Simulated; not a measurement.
`[AlH2][S][SnH3]` + `OC(F)(F)F` → `FC(F)(F)[O][SnH3]` + `[AlH2][SH]`  (ligand exchange at the Sn–S bond)

Program: an electronic-structure code. Geometries: PBE0-D4/def2-TZVP. ΔE: electronic, gas phase. CCSD(T)/CBS is the MP2 limit (def2-TZVPP, def2-QZVPP) plus CCSD(T) − MP2 in def2-TZVPP, frozen cores. This one scheme is used for every species. DFT in def2-TZVPP. B3LYP here is the variant with VWN-RPA as its local correlation; programs differ in this. HSE06 is defined as in plane-wave codes. def2 core potentials past Kr. For Sn outer-core shells are correlated without core-valence functions, which leaves a few kJ/mol of doubt a bond. One conformer a species, not always the lowest.

```json
{"level": "BLYP-D4", "ΔE (kJ/mol)": "16.4"}
{"level": "B3LYP-D4", "ΔE (kJ/mol)": "21.6"}
{"level": "HSE06-D4", "ΔE (kJ/mol)": "35.4"}
{"level": "ωB97M-V", "ΔE (kJ/mol)": "24.1"}
```

(1) What does CCSD(T)/CBS give? (Estimate.)

Largest T1 diagnostic among the species: 0.013.

## Answers

(1) The calculation gave: +27.8 kJ/mol. The listed levels differ from it by -11.4, -6.2, 7.6, -3.7 kJ/mol.

From BLYP to BHLYP (50 % exact exchange), in def2-TZVPP and without D4, ΔE moves by +7.3 kJ/mol. Leaving LDA and LC-ωPBE aside and taking each functional with its dispersion term where it has one, the values spread over 19.0 kJ/mol, from BLYP-D4 to HSE06-D4. LDA lies +3.7 kJ/mol from PBE without D4. At CCSD(T), def2-SVP lies −6.2 kJ/mol from the extrapolated value and def2-TZVPP −2.3 kJ/mol.

CCSD(T)/CBS has its own doubt, a few kJ/mol and more with outer-core shells, so smaller differences from it don't rank the levels.

Wall-clock times of runs on species here (5 to 9 atoms): HSE06-D4/def2-TZVPP single point, 1.9 s on 2 threads; LC-wPBE/def2-TZVPP single point, 3.6 s on 2 threads; MP2/def2-QZVPP single point (3 runs), 11 to 22 s each on 2 to 4 threads; PBE0-D4/def2-TZVP vibrational analysis (4 runs), 32 s to 2.8 min each on 2 to 4 threads. The processor was Arm Neoverse V1 (where recorded). Some hosts were shared with other jobs. The program was a development build.
